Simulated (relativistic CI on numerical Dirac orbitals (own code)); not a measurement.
**Sensitivity of the levels of Rn XXXIV to α and to the nuclear radius**

Method of calculation: Dirac-Coulomb-Breit CI, KLI orbitals optimised for each configuration, derivatives by finite differences, unscaled Slater integrals, QED left out (own radial code, finite nucleus).

Configuration list (outside the closed core [Kr] 4d10): 4f7.

With x = (α/α₀)² − 1 an excitation energy changes as ω = ω₀ + qx; K = 2q/ω₀ is the relative enhancement. Terms are leading LS components, so labels can repeat. The field-shift factor is F = δν/δ⟨r²⟩ for the transition from the lowest level.

Lowest level 4f7 8S°_7/2.

```tsv
Level	ω₀ (cm⁻¹)	q (cm⁻¹)	F (GHz/fm²)
4f7 8S°_7/2	58277.0	-34940	-1.19
4f7 6P°_5/2	90435.6	2802	1.64
4f7 6I°_9/2	96421.9	-7113	1.16
4f7 6I°_7/2	97798.2	20700	2.86
4f7 6I°_17/2	104510.6	-236.1	1.81
4f7 6P°_3/2	107821.4	23990	3.21
4f7 6I°_11/2	113231.4	10770	2.55
4f7 6I°_13/2	118496.1	13730	2.84
4f7 6I°_15/2	123269.0	29060	3.87
4f7 6I°_9/2	124373.7	23370	3.48
4f7 4D°_7/2	131675.8	17230	3.21
4f7 4G°_5/2	140775.7	17500	3.36
4f7 6G°_11/2	147928.1	13550	3.29
```

At this charge energies of transitions that change n are usually good to better than 1 %, and those within a shell (Δn = 0) to a few per cent. Terms inside the open d or f shell come out 10 to 20 % too wide with unscaled integrals.

Question: Which transition from the lowest level has the largest |K|?

Answer: 4f7 8S°_7/2 at 58277.0 cm⁻¹, K = -1.2.
